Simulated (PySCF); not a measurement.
The vertical singlet excitations below were computed for one of the candidates. Method: PySCF 2.14.0, density-fitted response routines, TDDFT CAM-B3LYP/def2-SVPD, vertical, gas phase, core orbitals frozen in the response. Geometries: PBE0-D3(BJ)/def2-SVP, one conformer each.

```tsv
state	ν̃ (cm⁻¹)	f	main configurations (H = HOMO, L = LUMO)
S1	35410	0.772	H→L (91%)
S2	37150	0.0018	H-1→L (88%)
S3	41170	0.232	H→L+1 (70%), H-2→L (9%)
S4	42700	0.0012	H-1→L+1 (88%)
S5	48830	0.020	H-2→L (71%), H→L+1 (16%)
S6	51480	0.0001	H→L+2 (66%), H→L+4 (24%)
S7	51680	0.246	H-3→L (39%), H→L+3 (30%), H-2→L+1 (15%)
S8	51910	0.011	H→L+3 (53%), H-3→L (34%)
S9	54370	0.0001	H→L+5 (45%), H→L+4 (28%)
S10	54600	0.016	H→L+5 (41%), H→L+4 (31%), H→L+2 (14%)
```

Question: Which candidate is it?
A. `CCCCC#CC#CC#N`
B. `C=C/C=C/c1ccccn1`
C. `Cc1c[nH]c2ccccc12`

Answer: B. Its S1 lies at 4.39 eV; the nearest of the others has S1 at 3.91 eV. S1 is HOMO→LUMO (91%). Löwdin shares by element: HOMO carbon 60% or more (atoms not listed hold the other 40%); LUMO carbon 51% or more (atoms not listed hold the other 49%). At the same level the other candidates give, for their lowest levels:
- `CCCCC#CC#CC#N`: 3.91 eV (f 0.000); 4.09 eV (f 0.000); 4.09 eV (f 0.000); 6.17 eV (f 0.000); 6.43 eV (f 0.007); T1 3.19 eV; HOMO -8.91, LUMO -1.05 eV
- `Cc1c[nH]c2ccccc12`: 4.90 eV (f 0.073); 5.01 eV (f 0.049); 5.66 eV (f 0.001); 6.10 eV (f 0.000); 6.20 eV (f 0.659); T1 3.46 eV; HOMO -6.97, LUMO 0.66 eV

Shape of the structure used: `[CH2:1]=[CH:2]/[CH:3]=[CH:4]/[c:5]1[cH:6][cH:7][cH:8][cH:9][n:10]1`: C1–C2–C3–C4 180°, C3–C4–C5–C6 180°.
Triplets come from the Tamm–Dancoff approximation.

Run times: 3 timed runs behind this (TDDFT CAM-B3LYP/def2-SVPD; inputs of 19 atoms) needed 4 to 9 min of wall time each, on one thread of Intel Xeon Platinum 8375C (where recorded). Some hosts were shared, so the times are rough.
